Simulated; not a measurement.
Reaction (isomerisation): `CC(N)[SiH2]F` → `NCC[SiH2]F`

Gas-phase electronic energies from the program, PBE0-D4/def2-TZVP geometries. CCSD(T)/CBS is the MP2 limit (def2-TZVPP, def2-QZVPP) plus CCSD(T) − MP2 in def2-TZVPP, frozen cores. DFT in def2-TZVPP. B3LYP here is the variant with VWN-RPA as its local correlation; programs differ in this. Each species was taken in one conformer, which may not be the lowest.

```tsv
level	ΔE (kJ/mol)	difference from CCSD(T)/CBS
LDA (SPW92)	-5.6	5.5
PBE-D4	-6.6	4.5
r2SCAN-D4	-8.7	2.4
B97M-V	-9.9	1.2
PBE0-D4	-9.8	1.3
B3LYP-D4	-8.7	2.4
r2SCAN0-D4	-10.9	0.2
B2PLYP	-11.6	-0.5
PBE0	-11.3	-0.2
r2SCANh	-10.0	1.1
r2SCAN0	-11.3	-0.2
LC-ωPBE	-12.9	-1.8
CCSD/def2-SVP	-10.3	0.8
HF/def2-TZVPP	-18.2	-7.1
SCS-MP2/def2-TZVPP	-12.2	-1.1
CCSD/CBS(def2)	-12.6	-1.5
CCSD(T)/CBS	-11.1	0
```

Largest T1 diagnostic among the species: 0.011.

Leaving LDA and LC-ωPBE aside and taking each functional with its dispersion term where it has one, the values, not all of them listed here, spread over 6.9 kJ/mol, from PBE-QIDH to revPBE-D4. From BLYP to BHLYP (50 % exact exchange), in def2-TZVPP and without D4, ΔE moves by −4.3 kJ/mol. The D4 term adds +3.1 kJ/mol with B3LYP and +1.5 kJ/mol with PBE0; it sums over pairs of atoms, weighted by their polarisabilities, and B3LYP, whose exchange is more repulsive, gets the larger term.

CCSD(T)/CBS has its own doubt, a few kJ/mol and more with outer-core shells, so smaller differences from it don't rank the levels.

Wall times of runs on species here (13 atoms): revPBE-D4/def2-TZVPP single point (2 runs), 1.6 to 1.9 s each; r2SCAN-D4/def2-TZVPP single point (2 runs), 3.2 to 4.8 s each; B97M-V/def2-TZVPP single point (2 runs), 6 to 9.5 s each; CCSD(T)/def2-TZVPP single point (2 runs), 2.1 to 3.7 min each. They ran on 4 threads of Arm Neoverse V2 or Intel Xeon Platinum 8488C. The hosts were shared with other jobs. The program was a development build.
